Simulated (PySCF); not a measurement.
Geometry (Å), X unknown:
| atom | x | y | z |
| --- | --- | --- | --- |
| X1 | 0.04 | 0.00 | 0.00 |
| C2 | 2.02 | -0.01 | -0.02 |
| N3 | 3.19 | -0.02 | -0.03 |
| P4 | 0.01 | 2.24 | -0.04 |
| F5 | 1.29 | 3.03 | 0.41 |
| F6 | -1.07 | 2.98 | 0.81 |
| F7 | -0.24 | 2.87 | -1.45 |
| C8 | -1.95 | 0.00 | 0.02 |
| N9 | -3.12 | 0.01 | 0.04 |
| P10 | -0.01 | -2.25 | 0.05 |
| F11 | 1.25 | -3.05 | -0.40 |
| F12 | -1.10 | -2.97 | -0.81 |
| F13 | -0.28 | -2.88 | 1.45 |

Total charge 0, multiplicity 1, PBE0-D3(BJ)/def2-SVP geometry.

GIAO shieldings of the other atoms, PBE0, x2c-TZVPall-2c with free s on X and pcSseg-1 elsewhere, two-component X2C with screened spin–orbit coupling, gas phase (PySCF).

```
               atoms  spin-free (ppm)  with spin–orbit (ppm)
              P4/P10            175.5                  225.8
F5/F6/F7/F11/F12/F13            191.2                  194.4
               N3/N9           -129.1                 -128.0
               C2/C8             64.1                   77.6
```

The difference holds spin–orbit coupling and the nuclei's own spin-dependent field terms, which count from fluorine on.

**Question.** What is X, and roughly what is its own shielding with spin–orbit coupling?

**Answer.** X is palladium (Pd); σ = 1495 ppm at X1. The compound is SMILES N#[C][Pd]([C]#N)(<-[P](F)(F)F)<-[P](F)(F)F, C$_{2}$F$_{6}$N$_{2}$P$_{2}$Pd.

Run times: of two timed runs behind this (inputs of 13 atoms), the shorter took 5.1 min of wall time and the longer 18 min, on one thread of Arm Neoverse V2. The hosts were shared with other jobs, which can slow a run.
